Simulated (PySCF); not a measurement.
The PySCF input:
```python
from pyscf import gto, scf, solvent

mol = gto.Mole()
mol.atom = '''
    B    -0.525490   -0.325784    0.295875
    H    -1.419741   -0.880187    0.799379
    S     1.141308   -0.596122    0.868540
    H     0.859654   -1.465312    1.832227
    S    -0.808981    0.802153   -1.055656
    H    -2.129700    0.677930   -1.117133
'''
mol.basis = 'def2-svp'
mol.charge = 0
mol.spin = 0
mol.verbose = 3
mol.build()

mf = scf.RHF(mol)
mf = mf.PCM()
mf.with_solvent.method = 'IEF-PCM'
mf.with_solvent.eps = 46.826
mf.with_solvent.vdw_scale = 1.0
mf.kernel()
mf.analyze()
```

Estimate the HOMO energy that HF/def2-SVP, IEF-PCM(dimethylsulfoxide) (PySCF) returns for this input.

-9.83 eV

What total energy does HF/def2-SVP, IEF-PCM(dimethylsulfoxide) give?

-821.2876 Eh

Estimate the HOMO-LUMO gap that HF/def2-SVP, IEF-PCM(dimethylsulfoxide) returns for this input.

13.13 eV
